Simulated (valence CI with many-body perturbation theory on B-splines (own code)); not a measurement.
**Og105+: magnetic and hyperfine properties of the levels**

Computed by relativistic CI+MBPT: three valence electrons over a frozen Dirac-Fock core [Ne], radial functions for each j: 11 s, 11 p, 9 d, 7 f, 5 g, 2 h, 1 i, with the one-electron correlation potential Σ1, the two-electron term Σ2, the three-electron term Σ3, Breit, model QED; selected CI, second order for the rest (own B-spline code, finite nucleus).

No measured spectrum was set against this ion. As an estimate, large intervals hold to a few tenths of a per cent, small ones and those within an open d or f shell to about a per cent. The start configuration was taken from a lighter ion of the sequence.

A/g_I is the dipole constant over the nuclear g factor μ/I (μ in nuclear magnetons, uniformly magnetised nucleus), B/Q the quadrupole constant per barn. Both hold the static response of the core; the bare values leave it out. Large factors of s and p1/2 electrons are usually good to 5 to 10 %; those of open d and f shells near neutrality can be off by tens of per cent, and small factors of p3/2, d and f electrons come from cancelling terms and can be off by a factor of two or in sign, in half-filled shells by more. B is blank for J = 1/2, where it vanishes, and for nearly pure S terms. Energies count from the lowest level.

Levels are named by their leading jj configuration (3d3/2^4 stands for four electrons in 3d with j = 3/2), which in mixed levels can hold well under half, so a name can repeat and another be missing. Letters in brackets count levels of one name in rising energy.

```csv
Level,E (eV),g,A/g_I (MHz),A/g_I bare,B/Q (MHz/b),B/Q bare
(3s^2 3p1/2) J=1/2,0.0,0.604,5.10e+07,5.03e+07,,
(3s 3p1/2^2) J=1/2,323.1,1.962,1.04e+08,1.02e+08,,
(3s^2 3p3/2) J=3/2,4128.3,1.294,1200000,1180000,2830000,2800000
(3s 3p1/2 3p3/2) J=3/2 [a],4387.6,1.565,1.62e+07,1.59e+07,2350000,2320000
(3s 3p1/2 3p3/2) J=5/2,4421.2,1.289,3.17e+07,3.12e+07,2670000,2640000
(3s 3p1/2 3p3/2) J=3/2 [b],4453.9,0.974,6630000,6550000,986000,979000
(3s 3p1/2 3p3/2) J=1/2,4476.3,1.300,-4.99e+07,-4.90e+07,,
(3s^2 3d3/2) J=3/2,4559.8,0.804,518000,560000,728000,733000
(3s 3p1/2 3d3/2) J=3/2 [a],4759.3,0.703,-4400000,-4280000,974000,975000
(3p1/2^2 3p3/2) J=3/2,4787.6,1.044,4440000,4390000,1830000,1810000
(3s 3p1/2 3d3/2) J=5/2,4800.9,0.970,3.14e+07,3.09e+07,446000,456000
(3s 3p1/2 3d3/2) J=1/2,4860.3,0.413,-5.08e+07,-4.99e+07,,
(3s 3p1/2 3d3/2) J=3/2 [b],4882.2,1.212,2.27e+07,2.23e+07,694000,693000
(3p1/2^2 3d3/2) J=3/2,5158.5,0.759,645000,667000,525000,535000
(3s^2 3d5/2) J=5/2,5233.4,1.164,288000,298000,495000,493000
(3s 3p1/2 3d5/2) J=5/2 [a],5498.0,1.331,8040000,7920000,464000,461000
(3s 3p1/2 3d5/2) J=7/2,5527.6,1.197,2.24e+07,2.20e+07,335000,334000
(3s 3p1/2 3d5/2) J=5/2 [b],5548.7,1.007,1270000,1290000,415000,413000
(3s 3p1/2 3d5/2) J=3/2,5552.6,1.112,-3.06e+07,-3.01e+07,258000,257000
(3p1/2^2 3d5/2) J=5/2,5887.7,1.165,197000,231000,428000,426000
(3s 3p3/2^2) J=5/2,8538.1,1.421,2.18e+07,2.15e+07,173000,172000
(3s 3p3/2^2) J=1/2,8607.6,1.932,1.04e+08,1.03e+08,,
(3s 3p3/2^2) J=3/2,8619.2,1.166,-1.95e+07,-1.91e+07,-142000,-140000
(3p1/2 3p3/2^2) J=5/2,8878.8,1.170,1.50e+07,1.48e+07,56100,55900
(3p1/2 3p3/2^2) J=3/2,8891.9,1.418,-3810000,-3740000,-96400,-96300
(3p1/2 3p3/2^2) J=1/2,8923.7,0.846,6.33e+07,6.23e+07,,
(3s 3p3/2 3d3/2) J=3/2 [a],8936.8,1.212,4680000,4610000,128000,119000
(3s 3p3/2 3d3/2) J=1/2 [a],8940.3,1.853,2.65e+07,2.61e+07,,
(3s 3p3/2 3d3/2) J=7/2,8949.3,1.166,1.57e+07,1.54e+07,3340000,3320000
(3s 3p3/2 3d3/2) J=5/2 [a],8950.0,1.126,6140000,6060000,1670000,1650000
(3s 3p3/2 3d3/2) J=3/2 [b],9006.8,0.982,5810000,5740000,-1400000,-1380000
(3s 3p3/2 3d3/2) J=5/2 [b],9021.2,0.971,-2310000,-2240000,1240000,1240000
(3s 3p3/2 3d3/2) J=1/2 [b],9038.2,0.595,3.21e+07,3.16e+07,,
(3p1/2 3p3/2 3d3/2) J=5/2 [a],9229.6,0.931,1.08e+07,1.07e+07,-222000,-216000
(3p1/2 3p3/2 3d3/2) J=3/2 [a],9245.3,0.848,7230000,7150000,-1580000,-1560000
(3p1/2 3p3/2 3d3/2) J=1/2 [a],9252.0,0.150,2.49e+07,2.46e+07,,
(3p1/2 3p3/2 3d3/2) J=7/2,9258.8,0.972,8070000,7960000,3290000,3280000
(3p1/2 3p3/2 3d3/2) J=3/2 [b],9309.5,0.985,-6650000,-6510000,227000,220000
(3p1/2 3p3/2 3d3/2) J=5/2 [b],9309.6,1.082,-1340000,-1300000,2480000,2460000
(3p1/2 3p3/2 3d3/2) J=1/2 [b],9318.1,1.676,2.60e+07,2.56e+07,,
```

Timing: the calculation behind this took 1.8 min on one thread of Arm Neoverse V1. The host was shared with other jobs, which can slow a run.
